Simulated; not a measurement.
`CBC[SiH2]S` → `CBC` + `[SiH]S` at 500 K and 1 bar (silylene formation by 1,1-elimination).

Gas-phase electronic energies from the program, PBE0-D4/def2-TZVP geometries. CCSD(T)/CBS adds triple-zeta CCSD(T) − MP2 to the extrapolated MP2 energy (def2 sets, frozen cores). This one scheme is used for every species. One conformer a species, not always the lowest.

| species | CCSD(T)/CBS energy (Eh) | H − E (kJ/mol) | S (J/(mol·K)) |
| --- | --- | --- | --- |
| `CBC[SiH2]S` | -793.21122 | 328.6 | 469.6 |
| `CBC` | -105.11307 | 257.5 | 335.4 |
| `[SiH]S` | -688.02937 | 66.8 | 284.1 |

H − E and S are ideal-gas, rigid-rotor, harmonic terms from PBE0-D4/def2-TZVP, for one conformer and one mirror image of each species. 1 Eh = 2625.50 kJ/mol, R = 8.31446 J/(mol·K).

Task: By hand: ΔE, ΔH, ΔS and ΔG.

Result: ΔE = (-105.11307) + (-688.02937) − (-793.21122) = 0.06878 Eh = 180.6 kJ/mol. Δ(H − E) = 257.5 + 66.8 − 328.6 = -4.3, so ΔH = 176.3 kJ/mol. ΔS = 335.4 + 284.1 − 469.6 = 149.9 J/(mol·K). ΔG = 176.3 − 500 × (149.9)/1000 = 101.4 kJ/mol.

Task: By hand: the equilibrium constant, and the temperature at which ΔG would vanish if ΔH and ΔS stayed fixed.

Result: log₁₀ K = −ΔG/(RT ln 10) = -10.6. ΔG = 0 at ΔH/ΔS = 1176 K.

The number of gas molecules changes by +1, which sets the sign of ΔS. A doubt of 5 kJ/mol in ΔE shifts log₁₀ K by 0.5 here. Other conformers and mirror images would add mixing entropy, several J/(mol·K) or more a flexible species. Modes under 60 cm⁻¹, often nearly free rotors, make the harmonic entropy too high. These are equilibria of isolated gas molecules and say nothing of rates. Largest T1 diagnostic: 0.016 (customary marks: 0.02 for closed shells, 0.045 for open ones).

Wall-clock times of runs on species here (4 to 14 atoms): PBE0-D4/def2-TZVP relaxation (3 runs), 8.5 to 69 s each; PBE0-D4/def2-TZVP vibrational analysis (3 runs), 30 s to 4.5 min each. They ran on 2 to 4 threads of Arm Neoverse V2 (where recorded). Some hosts were shared with other jobs. The program was a development build.
